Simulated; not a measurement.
All-electron atom: I II in [Kr] 4d10 5s2 5p4.

Calculated with a radial shooting solver on a logarithmic mesh with Libxc functionals: scalar-relativistic Kohn-Sham, SCAN, spin-polarised, spherical densities, finite nucleus; open shells are filled with parallel spins first (spin-orbit coupling, left out, can overturn this in heavy ions); meta-GGA in the generalised Kohn-Sham scheme; Fermi nuclear charge, rms radius 4.75 fm.

Energy parts (eV):
total: -193668.416
kinetic: 203283.916
electron-nucleus: -468083.903
Hartree: 76079.360
exchange-correlation: -4947.789

Orbitals (lengths in bohr, moments of r in powers of bohr; <r^-3> diverges for s and p1/2):
| orbital | occ. | eigenvalue (eV) | <r^-3> | <1/r> |
|---|---|---|---|---|
| 1s up | 1 | -33050.56 | - | 56.83 |
| 1s down | 1 | -33050.48 | - | 56.83 |
| 2s up | 1 | -5132.392 | - | 13.04 |
| 2s down | 1 | -5132.359 | - | 13.04 |
| 2p up | 3 | -4603.699 | 5774 | 12.46 |
| 2p down | 3 | -4603.630 | 5774 | 12.46 |
| 3s up | 1 | -1050.933 | - | 4.683 |
| 3s down | 1 | -1050.879 | - | 4.683 |
| 3p up | 3 | -878.1689 | 1107 | 4.444 |
| 3p down | 3 | -878.0936 | 1107 | 4.444 |
| 3d up | 5 | -620.3259 | 151.9 | 4.199 |
| 3d down | 5 | -620.2365 | 151.9 | 4.199 |
| 4s up | 1 | -194.8512 | - | 1.880 |
| 4s down | 1 | -194.6854 | - | 1.878 |
| 4p up | 3 | -140.4126 | 213.2 | 1.723 |
| 4p down | 3 | -140.2616 | 212.9 | 1.722 |
| 4d up | 5 | -60.9395 | 22.23 | 1.439 |
| 4d down | 5 | -60.6815 | 22.31 | 1.442 |
| 5s up | 1 | -27.7456 | - | 0.6705 |
| 5s down | 1 | -25.7467 | - | 0.6785 |
| 5p up | 3 | -16.4188 | 22.46 | 0.5572 |
| 5p down | 1 | -14.4847 | 22.21 | 0.5524 |

The highest occupied level is 5p down at -14.485 eV. The spin density at the nucleus is -1.362 e/bohr^3 (1s -0.225, 2s 0.113, 3s 0.338, 4s 1.158, 5s -2.747). Summed over all electrons, <r^2> = 50.07 bohr^2, which gives a Langevin (diamagnetic) susceptibility term of -39.7 x 10^-6 cm^3/mol. For comparison, the ionisation energy in NIST's Atomic Spectra Database is 19.131 eV (measured). In exact Kohn-Sham theory the highest level is minus the ionisation energy, but local and semilocal functionals leave it too shallow, through self-interaction and a potential that decays too fast; potentials with the right tail come closer. The electron density at the nucleus is 2.569e+05 e/bohr^3 (large components only). The density falls to 0.001 e/bohr^3 at r = 4.17 bohr.

Timing: the calculation behind this took 0.54 s (wall time) on one thread (processor not recorded).
